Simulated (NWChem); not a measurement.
System: CH4AlF3O; SMILES of its parts CO.[F][Al]([F])[F]

```xyz
10

Al    -0.0618     0.6083     0.0163
F      1.4735     1.1622    -0.3252
F     -0.8414     1.2722     1.3175
F     -1.0139     0.1412    -1.2663
C     -0.0167    -2.3361    -0.0544
O      0.5689    -1.1540     0.5641
H      0.1596    -2.3276    -1.1313
H     -1.0851    -2.2786     0.1433
H      0.4108    -3.2223     0.4176
H      1.5340    -1.1328     0.4316
```
Atoms are numbered in this order, from 1.

Level: B3LYP/6-31G* (spherical d) (NWChem), optimised geometry, unscaled harmonic frequencies. B3LYP is NWChem's, with the RPA form of VWN correlation.

```json
[
 {"frequency (cm⁻¹)": "68", "IR intensity (km/mol)": "1.2"},
 {"frequency (cm⁻¹)": "107", "IR intensity (km/mol)": "3.3"},
 {"frequency (cm⁻¹)": "140", "IR intensity (km/mol)": "0.1"},
 {"frequency (cm⁻¹)": "176", "IR intensity (km/mol)": "3.9"},
 {"frequency (cm⁻¹)": "214", "IR intensity (km/mol)": "19.8"},
 {"frequency (cm⁻¹)": "264", "IR intensity (km/mol)": "26.5"},
 {"frequency (cm⁻¹)": "272", "IR intensity (km/mol)": "46.4"},
 {"frequency (cm⁻¹)": "325", "IR intensity (km/mol)": "44.2"},
 {"frequency (cm⁻¹)": "464", "IR intensity (km/mol)": "134.8"},
 {"frequency (cm⁻¹)": "597", "IR intensity (km/mol)": "126.5"},
 {"frequency (cm⁻¹)": "687", "IR intensity (km/mol)": "37.2"},
 {"frequency (cm⁻¹)": "914", "IR intensity (km/mol)": "110.3"},
 {"frequency (cm⁻¹)": "932", "IR intensity (km/mol)": "158.8"},
 {"frequency (cm⁻¹)": "1005", "IR intensity (km/mol)": "83.9"},
 {"frequency (cm⁻¹)": "1113", "IR intensity (km/mol)": "74.1"},
 {"frequency (cm⁻¹)": "1189", "IR intensity (km/mol)": "1.6"},
 {"frequency (cm⁻¹)": "1378", "IR intensity (km/mol)": "60.1"},
 {"frequency (cm⁻¹)": "1503", "IR intensity (km/mol)": "0.8"},
 {"frequency (cm⁻¹)": "1519", "IR intensity (km/mol)": "11.1"},
 {"frequency (cm⁻¹)": "1527", "IR intensity (km/mol)": "11.3"},
 {"frequency (cm⁻¹)": "3097", "IR intensity (km/mol)": "18.1"},
 {"frequency (cm⁻¹)": "3186", "IR intensity (km/mol)": "12.7"},
 {"frequency (cm⁻¹)": "3217", "IR intensity (km/mol)": "3.7"},
 {"frequency (cm⁻¹)": "3709", "IR intensity (km/mol)": "112.2"}
]
```

| Quantity | Result |
|---|---|
| zero-point energy | 39.4 kcal/mol |
| thermal correction to the enthalpy at 298.15 K (with zero-point energy) | 45.2 kcal/mol |
| heat capacity Cv | 25.9 cal/(mol K) |
| entropy at 298.15 K and 1 atm (symmetry number 1) | 89.0 cal/(mol K) |
| dipole moment | 5.72 D |

Rigid rotor and harmonic oscillator; modes under 100 cm⁻¹ make the entropy uncertain.
